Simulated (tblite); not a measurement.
Compound: C7H4NOP.
Bonds: C1–C2 (triple), C2–C3, C3–P4 (aromatic), P4–C5 (aromatic), C5–C6, C5–O7 (aromatic), O7–C8 (aromatic), C8–C9, C9–N10 (triple), C3–C8 (aromatic). Hydrogens: H11 on C1; H12, H13, H14 on C6.

Computed with GFN2-xTB (tblite), gas phase: L-BFGS steps from a force-field or distance-geometry start until the largest atomic force falls under 0.01 eV/Å.

Step 8: E = -718.5351 eV
```
atom  x, y, z in Å  |  force x, y, z in eV/Å
C1     -2.7193    2.5404    0.1633   -0.255   0.236   0.015
C2     -1.8018    1.7772    0.0441    0.359  -0.284  -0.072
C3     -0.7368    0.8658   -0.0880   -0.007  -0.033   0.020
P4      0.6149    0.9406   -1.2430    0.118  -0.055  -0.083
C5      1.2039   -0.5382   -0.5592    0.179  -0.015  -0.006
C6      2.4424   -1.2969   -0.9269   -0.065   0.003   0.011
O7      0.4676   -1.0388    0.4428    0.013   0.265  -0.250
C8     -0.6060   -0.2632    0.6962    0.197  -0.238   0.040
C9     -1.4752   -0.6716    1.7108   -0.214  -0.030   0.189
N10    -2.2015   -0.9936    2.5386   -0.031  -0.003   0.035
H11    -3.5238    3.2112    0.2665    0.118  -0.087  -0.016
H12     2.2533   -2.3578   -1.0211   -0.321  -0.279   0.042
H13     3.2234   -1.2079   -0.1771   -0.008   0.214   0.246
H14     2.8581   -0.9677   -1.8692   -0.083   0.308  -0.171
```

Step 9: E = -718.5548 eV
```
atom  x, y, z in Å  |  force x, y, z in eV/Å
C1     -2.7046    2.5290    0.1596   -0.099   0.107  -0.002
C2     -1.7846    1.7678    0.0381    0.102  -0.086  -0.031
C3     -0.7253    0.8583   -0.0926   -0.064  -0.108   0.129
P4      0.6157    0.9443   -1.2493    0.195  -0.212  -0.001
C5      1.2042   -0.5346   -0.5576    0.085   0.091  -0.063
C6      2.4387   -1.2903   -0.9278   -0.104  -0.028   0.028
O7      0.4706   -1.0424    0.4423    0.026   0.289  -0.254
C8     -0.6035   -0.2694    0.6987    0.133  -0.175   0.034
C9     -1.4808   -0.6711    1.7143   -0.097  -0.027   0.097
N10    -2.2055   -0.9947    2.5433   -0.001   0.026  -0.014
H11    -3.5061    3.1970    0.2648    0.006   0.008  -0.005
H12     2.2231   -2.3488   -1.0170   -0.144  -0.214   0.032
H13     3.2085   -1.1903   -0.1663    0.023   0.107   0.135
H14     2.8489   -0.9552   -1.8727   -0.060   0.220  -0.085
```

Step 10: E = -718.5634 eV
```
atom  x, y, z in Å  |  force x, y, z in eV/Å
C1     -2.6984    2.5248    0.1577    0.044  -0.012  -0.019
C2     -1.7770    1.7634    0.0352   -0.067   0.044  -0.002
C3     -0.7208    0.8532   -0.0929   -0.050  -0.114   0.124
P4      0.6191    0.9430   -1.2525    0.122  -0.139   0.016
C5      1.2068   -0.5307   -0.5589    0.055   0.047  -0.060
C6      2.4375   -1.2899   -0.9285   -0.084  -0.017   0.025
O7      0.4733   -1.0406    0.4379    0.048   0.143  -0.136
C8     -0.6011   -0.2745    0.7007    0.042  -0.060   0.008
C9     -1.4845   -0.6713    1.7171    0.029  -0.030   0.001
N10    -2.2085   -0.9951    2.5465   -0.011   0.035  -0.015
H11    -3.4987    3.1914    0.2640   -0.040   0.050  -0.002
H12     2.2065   -2.3492   -1.0145   -0.024  -0.082   0.025
H13     3.2020   -1.1801   -0.1586   -0.009   0.023   0.015
H14     2.8430   -0.9448   -1.8754   -0.055   0.110   0.019
```

Step 11: E = -718.5659 eV
```
atom  x, y, z in Å  |  force x, y, z in eV/Å
C1     -2.6977    2.5249    0.1571    0.041  -0.012  -0.018
C2     -1.7766    1.7630    0.0348   -0.056   0.027   0.004
C3     -0.7210    0.8505   -0.0909   -0.023  -0.037   0.041
P4      0.6219    0.9409   -1.2533    0.028  -0.045   0.023
C5      1.2099   -0.5293   -0.5608    0.008   0.026  -0.036
C6      2.4371   -1.2917   -0.9286   -0.030  -0.012   0.004
O7      0.4753   -1.0377    0.4340    0.049   0.005  -0.021
C8     -0.5999   -0.2766    0.7015    0.011  -0.023   0.002
C9     -1.4851   -0.6722    1.7182    0.069  -0.041  -0.021
N10    -2.2098   -0.9946    2.5474   -0.009   0.040  -0.021
H11    -3.4986    3.1918    0.2638   -0.021   0.037  -0.007
H12     2.2026   -2.3526   -1.0134    0.017   0.001   0.020
H13     3.2009   -1.1773   -0.1562   -0.034  -0.012  -0.035
H14     2.8404   -0.9395   -1.8759   -0.051   0.045   0.065
```

**Question.** Estimate the geometry and energy of step 12. (The exact step hangs on the optimiser's Hessian estimate; all steps are aligned on step 11, rigid shifts and turns removed.)

**Answer.** E = -718.5665 eV, largest force 0.078 eV/Å
```
atom  x, y, z in Å  |  force x, y, z in eV/Å
C1     -2.6981    2.5258    0.1569    0.018   0.005  -0.014
C2     -1.7776    1.7632    0.0349   -0.031   0.003   0.004
C3     -0.7220    0.8498   -0.0897   -0.004  -0.015   0.008
P4      0.6229    0.9396   -1.2529   -0.017   0.018   0.008
C5      1.2109   -0.5287   -0.5619    0.000  -0.010  -0.007
C6      2.4369   -1.2927   -0.9286   -0.016  -0.005   0.001
O7      0.4765   -1.0368    0.4327    0.037  -0.033   0.017
C8     -0.5994   -0.2774    0.7016    0.016  -0.011  -0.008
C9     -1.4841   -0.6732    1.7182    0.063  -0.043  -0.015
N10    -2.2101   -0.9938    2.5470   -0.009   0.037  -0.018
H11    -3.4996    3.1930    0.2637   -0.001   0.022  -0.011
H12     2.2030   -2.3541   -1.0129    0.016   0.016   0.015
H13     3.2008   -1.1775   -0.1565   -0.032  -0.015  -0.031
H14     2.8393   -0.9378   -1.8749   -0.040   0.031   0.050
```

The energy changes by -0.0006 eV. The first-order estimate −F·Δx gives -0.0009 eV and the mean of the old and new forces, exact on a quadratic surface, -0.0006 eV. The step makes an angle of 39° with the force vector and moves no atom by more than 0.002 Å.
